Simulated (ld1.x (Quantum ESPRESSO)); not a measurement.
**Building the PAW potential for boron (BP86, scalar-relativistic).**

```
Element                 : B (Z = 5)
Generator               : ld1.x (Quantum ESPRESSO) 7.5
Type                    : PAW
Functional              : BP86
Relativity              : scalar-relativistic
Frozen core             : [He]
Valence charge          : 3
Reference configuration : 2s1 2p2
Partial waves           : 2s (bound): rcut 1.30, rcutus 1.40 bohr; 2s channel at -0.3 Ry: rcut 1.30, rcutus 1.40 bohr; 2p (bound): rcut 3.70, rcutus 3.95 bohr; 2p channel at 2.05 Ry: rcut 3.70, rcutus 3.95 bohr
Local potential         : all-electron potential smoothed inside 2.65 bohr (lloc = -2)
Core correction         : Bessel-smoothed model core inside 1.20 bohr
Augmentation charge     : BESSEL, radius 0.90 bohr
```

All-electron outer shells of the reference configuration (BP86, scalar-relativistic, ld1.x):

```csv
shell,level (eV),outermost node (bohr),outermost maximum (bohr)
1s,-182.07,–,0.21
2s,-10.04,0.46,1.52
2p,-4.16,–,1.55
```

(1) Is the overlap operator S = 1 + Σ q|β⟩⟨β| positive definite (Bessel basis up to 400 Ry)?

Results:

(1) No: its lowest eigenvalue is -3.649, in the s channel, so the generalised eigenproblem breaks down once the basis is large enough.

Its largest configuration-test error is +714 meV (2s2 2p1). Test run stopped at test 2 of 7 (negative rho).

The ghost test of this file was not conclusive. Its overlap operator is not positive definite in a basis up to 400 Ry (lowest eigenvalue s -3.65), so the file is unfit for use: the generalised eigenproblem breaks down once the basis is large enough, and its test numbers describe a broken file.

Time and hardware: the run behind this took 0.81 s (wall time) on one thread (processor not recorded).
